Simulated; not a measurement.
All-electron atom: the beryllium ion Be2+ in [He] (the NIST ground configuration).

Calculated with a radial shooting solver on a logarithmic mesh with Libxc functionals: scalar-relativistic Kohn-Sham, PBE, spin-unpolarised, spherical densities, finite nucleus; Fermi nuclear charge, rms radius 2.519 fm.

Energy parts (hartree):
part                     energy
total                 -13.62232
kinetic                13.58377
electron-nucleus      -29.46158
Hartree                 4.53052
exchange-correlation   -2.27503

Orbitals (lengths in bohr, moments of r in powers of bohr):
\begin{tabular}{lrrr}
orbital & occ. & eigenvalue (hartree) & <r^2> \\ \hline
1s & 2 & -4.86130 & 0.2370 \\
\end{tabular}

The highest occupied level is 1s at -132.28 eV. For comparison, the ionisation energy in NIST's Atomic Spectra Database is 153.90 eV (theoretical). In exact Kohn-Sham theory the highest level is minus the ionisation energy, but local and semilocal functionals leave it too shallow, through self-interaction and a potential that decays too fast; potentials with the right tail come closer. The electron density at the nucleus is 34.98 e/bohr^3 (large components only). Summed over all electrons, <r^2> = 0.4740 bohr^2, which gives a Langevin (diamagnetic) susceptibility term of -0.375 x 10^-6 cm^3/mol.

Time and hardware: the run behind this took 0.02 s on one thread (processor not recorded).
